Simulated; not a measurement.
AlMe2(OH) (C₂H₇AlO), relaxed as a singlet with RKS PBE-D4/def2-SVP, starting from the GFN2-xTB geometry. Force threshold 0.02 eV/Å.

Start:

```xyz
11

Al   -0.218    0.250   -0.211
C    -1.006   -0.480    1.474
H    -0.287   -1.039    2.074
H    -1.842   -1.154    1.267
H    -1.407    0.318    2.104
C     1.609   -0.204   -0.885
H     2.273    0.665   -0.866
H     1.574   -0.539   -1.926
H     2.095   -0.991   -0.305
O    -1.131    1.289   -1.106
H    -1.658    1.882   -1.621
```

```json
{"step": "1", "energy (eV)": "-10819.5122", "largest force component (eV/Å)": "1.391", "SCF passes": "25"}
{"step": "2", "energy (eV)": "-10819.5780", "largest force component (eV/Å)": "0.744", "SCF passes": "28"}
{"step": "3", "energy (eV)": "-10819.5802", "largest force component (eV/Å)": "0.933", "SCF passes": "26"}
{"step": "4", "energy (eV)": "-10819.5912", "largest force component (eV/Å)": "0.017", "SCF passes": "27"}
```

Force components are those of the run's own axes.

End:

```xyz
11

Al   -0.206    0.235   -0.201
C    -0.979   -0.475    1.459
H    -0.246   -1.040    2.071
H    -1.822   -1.164    1.234
H    -1.399    0.336    2.090
C     1.586   -0.215   -0.866
H     2.250    0.676   -0.834
H     1.554   -0.541   -1.927
H     2.079   -1.016   -0.277
O    -1.143    1.302   -1.116
H    -1.675    1.902   -1.635
```

By distances, no bond broke or formed. The bond that changes most is Al1–O10, from 1.65 to 1.69 Å (atoms count from 1).

No frequencies were taken in this run, so the end may be a saddle point.

It took 4.8 s on 4 threads of Arm Neoverse V1 on a shared host.
